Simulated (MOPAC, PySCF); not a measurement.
In2P2 cluster started as a rhombus, neutral singlet in the gas phase. The multiplicity was assumed; other spin states weren't computed. In the def2 sets core potentials replace the inner electrons of In.

Z-matrix (Å, degrees):
```
P
P 1 2.0702
In 1 2.7609 2 67.98
In 1 2.7609 2 67.98 3 180.00
```
Charge 0, spin multiplicity 1.

All levels are single points at this geometry (PBE0-D3(BJ)/def2-SVP); Pople sets use spherical d functions. Orbital energies aren't observables, and empty levels follow the basis.

| level | HOMO (eV) | LUMO (eV) | gap (eV) | dipole (D) | vertical IE, Delta-SCF (eV) |
|---|---|---|---|---|---|
| CAM-B3LYP-D3(BJ)/def2-SVP in PySCF | -6.37 | -1.30 | 5.08 | 0.00 | 7.00 |
| PBE0-D3(BJ)/def2-SVP in PySCF | -5.44 | -2.55 | 2.89 | 0.00 | 7.09 |
| B3LYP/6-311+G** (LANL2DZ on In) in PySCF | -5.36 | -2.85 | 2.51 | 0.00 | – |
| B3LYP/6-31G* (LANL2DZ on In) in PySCF | -5.34 | -2.76 | 2.58 | 0.00 | 7.19 |
| B3LYP/LANL2DZ in PySCF | -5.45 | -2.80 | 2.64 | 0.00 | – |
| BP86/6-31G* (LANL2DZ on In) in PySCF | -4.87 | -3.58 | 1.29 | 0.00 | – |
| M06-2X/6-31G* (LANL2DZ on In) in PySCF | -6.24 | -1.75 | 4.49 | 0.00 | – |
| PBE/6-31G* (LANL2DZ on In) in PySCF | -4.78 | -3.49 | 1.29 | 0.00 | 7.23 |
| SVWN5/6-31G* (LANL2DZ on In) in PySCF | -4.83 | -3.58 | 1.25 | 0.00 | – |
| HF/6-31G* (LANL2DZ on In) in PySCF | -7.33 | 0.49 | 7.82 | 0.00 | – |
| AM1 in MOPAC | -8.17 | -1.59 | 6.58 | 0.00 | – |
| PM3 in MOPAC | -8.14 | -2.28 | 5.86 | 0.00 | – |
| PM6 in MOPAC | -7.32 | -0.63 | 6.69 | 0.00 | – |
